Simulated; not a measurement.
Ionisation ladder of indium, from In I to In III. Each ion is in the ground configuration listed by NIST, and IE = E(next ion) - E(this ion). Calculated with a radial shooting solver on a logarithmic mesh with Libxc functionals: scalar-relativistic Kohn-Sham, BLYP, spin-polarised, spherical densities, finite nucleus; open shells are filled with parallel spins first (spin-orbit coupling, left out, can overturn this in heavy ions); Fermi nuclear charge, rms radius 4.6156 fm.

species      configuration  E (hartree)  IE, Delta-SCF (eV)  -e(HOMO) (eV)   HOMO  <r> HOMO (bohr)  IE, NIST (eV)  kind  error (eV)
In I     [Kr] 4d10 5s2 5p1  -5882.11154               5.460          2.626  5p up             3.71          5.786  exp.      -0.326
In II        [Kr] 4d10 5s2  -5881.91088              19.116         14.954     5s             2.49         18.870  exp.      +0.245
In III       [Kr] 4d10 5s1  -5881.20839              28.741         24.196  5s up             2.34         28.044  exp.      +0.697

Reference values: NIST Atomic Spectra Database (measured). The ionisation energy per charge of the ion left behind rises most, in proportion, at In II ([Kr] 4d10 5s2), from 5.460 to 9.558 eV. Against the entries that are not theoretical the mean signed error is -0.6 % and the largest -5.6 %. Open shells are spherical and high-spin; term and fine-structure splittings are not resolved. Spin-orbit splitting is averaged out at the scalar-relativistic level.

Cost: 4 timed runs behind this took 0.21 to 3.7 s of wall time each, on one thread (processor not recorded).
